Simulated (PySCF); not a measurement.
The numbers below are computed, except where a source is named.
## C2H8GeSi

C2H8GeSi is a carbene (divalent C1, bonded to 1 C + 1 Ge), neutral, triplet. The structure, one conformer, was relaxed in the gas phase by PBE0-D3(BJ)/def2-SVP. No frequency run checks that it is a minimum.

Singlet and triplet of such a carbene can lie close, and which is the ground state isn't settled here.

SMILES: [SiH3]C[C][GeH3]

| atom | x (Å) | y (Å) | z (Å) |
| --- | --- | --- | --- |
| C1 | 0.881 | 0.428 | -0.548 |
| C2 | 0.305 | -0.797 | -1.085 |
| Si3 | -1.344 | -1.255 | -0.244 |
| Ge4 | 0.987 | 1.631 | 0.919 |
| H5 | 0.989 | -1.663 | -0.971 |
| H6 | 0.106 | -0.706 | -2.172 |
| H7 | -1.117 | -1.454 | 1.219 |
| H8 | -2.332 | -0.153 | -0.437 |
| H9 | -1.889 | -2.518 | -0.833 |
| H10 | 1.382 | 3.021 | 0.390 |
| H11 | 2.052 | 1.162 | 1.933 |
| H12 | -0.374 | 1.732 | 1.647 |

EPR values by unrestricted B3LYP, IGLO-III on C Si, def2-TZVP-core on Ge, pcH-1 on H (-core: s and p functions uncontracted, three tight s functions added).

(1) Predict g and the largest hyperfine couplings. Where does the spin sit?

(2) How do the isotropic couplings move with BHandHLYP?

Answers

(1) g = 2.0006, 2.0017, 2.0024. The zero-field splitting dominates the spectrum: D = 0.62 cm⁻¹, |E| = 0.01 cm⁻¹ (spin-spin and spin-orbit parts, DFT, rough). The spin sits on C1 (90 %, bonded to 1 C + 1 Ge) by Mulliken populations.
| atom | isotope | isotropic (MHz) | dipolar, principal values (MHz) |
| --- | --- | --- | --- |
| C1 | 13C | 147.8 | -72.0, 29.7, 42.3 |
| H5 | 1H | 79.3 | -4.6, -3.5, 8.1 |
| H6 | 1H | 69.6 | -4.7, -4.2, 8.9 |
| Si3 | 29Si | -64.8 | -10.3, 4.7, 5.7 |
| H12 | 1H | 54.7 | -2.5, -2.1, 4.7 |
| H11 | 1H | 47.9 | -2.7, -2.2, 4.9 |

(2) C1 147.8 to 172.3 MHz, H5 79.3 to 79.3 MHz, H6 69.6 to 69.5 MHz, Si3 -64.8 to -63.1 MHz.

Hyperfine couplings lack scalar relativity, which matters from Cu on.

The 2 runs behind this took 3.2 min in all, one thread each of Intel Xeon 6975P-C on a shared host, launched as `OMP_NUM_THREADS=1 python cluster_run.py task.json out`.
